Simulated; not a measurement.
Ra XXXVI, 53 electrons, occupied as [Kr] 4d10 4f7. Method: scalar-relativistic Kohn-Sham, LDA (Slater exchange, VWN5 correlation), spin-polarised, spherical densities, finite nucleus; open shells are filled with parallel spins first (spin-orbit coupling, left out, can overturn this in heavy ions); Fermi nuclear charge, rms radius 5.7211 fm; computed with a radial shooting solver on a logarithmic mesh with Libxc functionals.

Normalised radial functions P(r) = r R(r), r in bohr:

r           4p up  4p down    4d up
0.002148   0.0328   0.0327   0.0004
0.002731   0.0480   0.0479   0.0007
0.0035     0.0710   0.0708   0.0014
0.004449   0.1030   0.1027   0.0026
0.005656   0.1481   0.1476   0.0049
0.00719    0.2104   0.2097   0.0092
0.009213   0.2969   0.2960   0.0174
0.01171    0.4045   0.4032   0.0320
0.01489    0.5333   0.5316   0.0578
0.01893    0.6718   0.6697   0.1024
0.02406    0.7936   0.7910   0.1761
0.03083    0.8524   0.8495   0.2968
0.0392     0.7778   0.7751   0.4680
0.04983    0.5089   0.5068   0.6923
0.06335    0.0255   0.0248   0.9404
0.08118   -0.6066  -0.6052   1.1397
0.1032    -1.1036  -1.1002   1.1442
0.1312    -1.1559  -1.1510   0.8203
0.1668    -0.5479  -0.5434   0.1145
0.212      0.5651   0.5665  -0.8220
0.2717     1.6401   1.6376  -1.6412
0.3454     1.9909   1.9889  -1.8998
0.4391     1.5662   1.5682  -1.5525
0.5582     0.8271   0.8316  -0.9010
0.7153     0.2683   0.2715  -0.3397
0.9093     0.0524   0.0535  -0.0810
1.156      0.0053   0.0055  -0.0106

4p up: eigenvalue -2043.5 eV, 2 radial nodes at r = 0.0640, 0.189 bohr, <r> = 0.352 bohr, 90 % of the charge inside 0.505 bohr. 4p down: eigenvalue -2030.6 eV, 2 radial nodes at r = 0.0640, 0.189 bohr, <r> = 0.352 bohr, 90 % of the charge inside 0.506 bohr. 4d up: eigenvalue -1741.5 eV, 1 radial node at r = 0.172 bohr, <r> = 0.357 bohr, 90 % of the charge inside 0.524 bohr.

Run time: the run behind this took 0.2 s on one thread (processor not recorded).
